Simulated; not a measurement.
No30+, configuration [Xe] 4f14 5d4.

All-electron calculation, scalar-relativistic Kohn-Sham, BLYP, spin-polarised, spherical densities, finite nucleus; open shells are filled with parallel spins first (spin-orbit coupling, left out, can overturn this in heavy ions); Fermi nuclear charge, rms radius 5.9 fm (estimated from 0.836 A^(1/3) + 0.57 fm). Program: a radial shooting solver on a logarithmic mesh with Libxc functionals.

Energy parts (Ry):
part                        energy
total                  -72330.0134
kinetic                 89561.6335
electron-nucleus      -182471.4390
Hartree                 21653.2097
exchange-correlation    -1073.4176

Orbitals (lengths in bohr, moments of r in powers of bohr; r(90%) holds 90 % of the orbital's charge):
orbital  occ.  eigenvalue (Ry)      <r^2>  r(90%)      <r>
1s up       1        -11085.85  0.0001927  0.0218  0.01161
1s down     1        -11085.85  0.0001927  0.0218  0.01161
2s up       1        -2212.146   0.002837  0.0765  0.04870
2s down     1        -2212.036   0.002837  0.0765  0.04869
2p up       3        -1774.359   0.002706  0.0770  0.04691
2p down     3        -1774.260   0.002706  0.0770  0.04691
3s up       1        -623.3812    0.01822   0.185   0.1260
3s down     1        -623.3311    0.01821   0.185   0.1260
3p up       3        -504.5381    0.02047   0.199   0.1327
3p down     3        -504.4845    0.02047   0.199   0.1327
3d up       5        -417.6872    0.01722   0.188   0.1214
3d down     5        -417.6018    0.01722   0.188   0.1214
4s up       1        -212.8605    0.08162   0.384   0.2690
4s down     1        -212.7573    0.08162   0.384   0.2690
4p up       3        -173.9266    0.09797   0.423   0.2939
4p down     3        -173.8310    0.09792   0.423   0.2938
4d up       5        -140.6672     0.1049   0.445   0.3023
4d down     5        -140.5528     0.1048   0.444   0.3022
4f up       7        -107.7357    0.09632   0.440   0.2889
4f down     7        -107.6190    0.09607   0.440   0.2886
5s up       1        -93.51761     0.3041   0.729   0.5224
5s down     1        -93.04968     0.3028   0.728   0.5212
5p up       3        -79.76444     0.3717   0.808   0.5769
5p down     3        -79.22525     0.3710   0.807   0.5762
5d up       4        -66.82610     0.4372   0.882   0.6238
5d down     0        -66.27150     0.4377   0.883   0.6240
6s up       0        -52.37167     0.8821    1.23   0.8913
6s down     0        -52.09544     0.8942    1.24   0.8977
6p up       0        -46.31543      1.062    1.35   0.9770
6p down     0        -46.15133      1.078    1.36   0.9851

The highest occupied level is 5d up at -909.22 eV. The spin density at the nucleus is -222.8 e/bohr^3 (1s -7.1, 2s -63.3, 3s 12.8, 4s 49.0, 5s -214.2).

The run behind this took 0.21 s of wall time on one thread (processor not recorded).
